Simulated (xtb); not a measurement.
C6H14BO2, charge +1, singlet, at a GFN2-xTB geometry (a state made from the parent by changing its charge); GFN-FF (xtb).

Input for xtb:
```
$ xtb mol.xyz --gfnff --chrg 1 --json

# file mol.xyz
23

C      2.96317956     1.18476801     0.62094433
C      2.58051972     0.14879604    -0.42069068
C      3.12348349    -1.23577095    -0.11563124
O      1.13701180     0.07292265    -0.49535854
B     -0.00067885    -0.11858499    -0.06626367
O     -1.13873377    -0.37372545     0.32727405
C     -2.58114361    -0.25777885     0.35979258
C     -2.94966756     1.17557007     0.69798031
C     -3.13467295    -0.71885513    -0.97658708
H      4.04299618     1.30141968     0.62563662
H      2.64416335     0.87004232     1.61190495
H      2.51665836     2.14926755     0.39275740
H      2.88638168     0.47338748    -1.42173933
H      2.78595596    -1.95695273    -0.85557903
H      4.20888899    -1.20479628    -0.13904308
H      2.80656929    -1.56437349     0.87144688
H     -2.88903868    -0.93752440     1.16238597
H     -4.02838961     1.25012099     0.80012942
H     -2.62858199     1.85177994    -0.09098790
H     -2.49586615     1.48280959     1.63679764
H     -2.81582930    -0.05320582    -1.77532808
H     -2.80706180    -1.72991203    -1.20459058
H     -4.21986813    -0.71309059    -0.93264588
```

What the program printed (banner, timings and long lists left out):

```
   ID    Z sym.   atoms
    1    6 C      1-3, 7-9
    2    8 O      4, 6
    3    5 B      5
    4    1 H      10-23

           -------------------------------------------------
          |                Calculation Setup                |
           -------------------------------------------------

          ==================== Thresholds ====================
          CN  :   150.00000
          rep :   500.00000
          disp:  2500.00000
          HB1 :   250.00000
          HB2 :   450.00000

          Pauling EN used:
          Z : 1  EN :  2.20
          Z : 5  EN :  2.04
          Z : 6  EN :  2.55
          Z : 8  EN :  3.44
          electric field strengths (au): 0.000

           -------------------------------------------------
          |           Force Field Initialization            |
           -------------------------------------------------

          distances ...
          ----------------------------------------
          generating topology and atomic info file ...
          pair mat ...
          computing topology distances matrix with Floyd-Warshall algo ...
          making topology EEQ charges ...
          #fragments for EEQ constrain: 1
          ----------------------------------------
          generating topology and atomic info file ...
          pair mat ...
          computing topology distances matrix with Floyd-Warshall algo ...
          making topology EEQ charges ...
          #fragments for EEQ constrain: 1
          rings ...
          # BATM   162
          # H in HB   14
          doing iterative Hueckel for 1 subsystem(s) ...

  atom   neighbors  erfCN metchar sp-hybrid imet pi  qest     coordinates
    1  C       4    3.49   0.00         3    0    0  -0.076    5.599598    2.238887    1.173415
    2  C       4    3.48   0.00         3    0    0   0.084    4.876476    0.281184   -0.794990
    3  C       4    3.49   0.00         3    0    0  -0.076    5.902528   -2.335269   -0.218511
    4  O       2    1.92   0.00         3    0    1  -0.335    2.148641    0.137804   -0.936092
    5  B       2    1.93   0.00         1    0    1   0.324   -0.001283   -0.224093   -0.125220
    6  O       2    1.92   0.00         3    0    1  -0.335   -2.151895   -0.706239    0.618458
    7  C       4    3.48   0.00         3    0    0   0.084   -4.877655   -0.487131    0.679909
    8  C       4    3.49   0.00         3    0    0  -0.076   -5.574064    2.221505    1.318992
[...]
           -------------------------------------------------
          |                   G F N - F F                   |
          |          A general generic force-field          |
          |                  Version 1.0.3                  |
           -------------------------------------------------
          Number of HB bonds (bound hydrogen)     84
          Number of HB bonds (unbound hydrogen)   0
          Number of XB bonds                      0

         :::::::::::::::::::::::::::::::::::::::::::::::::::::
         ::                     SUMMARY                     ::
         :::::::::::::::::::::::::::::::::::::::::::::::::::::
         :: total energy              -1.963588492412 Eh    ::
         :: gradient norm              0.148438002577 Eh/a0 ::
         ::.................................................::
         :: bond energy               -3.374166392862 Eh    ::
         :: angle energy               0.017062901628 Eh    ::
         :: torsion energy             0.000167986408 Eh    ::
         :: repulsion energy           0.199554146720 Eh    ::
         :: electrostat energy         1.203847537771 Eh    ::
         :: dispersion energy         -0.010951724619 Eh    ::
         :: HB energy                  0.000000000000 Eh    ::
         :: XB energy                  0.000000000000 Eh    ::
         :: bonded atm energy          0.000897052542 Eh    ::
         :: external energy            0.000000000000 Eh    ::
         :: add. restraining           0.000000000000 Eh    ::
         :: total charge               1.000000000000 e     ::
         :::::::::::::::::::::::::::::::::::::::::::::::::::::

           -------------------------------------------------
          |                Property Printout                |
           -------------------------------------------------

molecular dipole:
                 x           y           z       tot (Debye)
 q only:        0.001       0.245       0.137       0.715

           -------------------------------------------------
          | TOTAL ENERGY               -1.963588492412 Eh   |
          | GRADIENT NORM               0.148438002577 Eh/α |
           -------------------------------------------------
########################################################################
[WARNING] Runtime exception occurred
-1- gfnff_setup: Could not read topology file.
########################################################################

normal termination of xtb
```
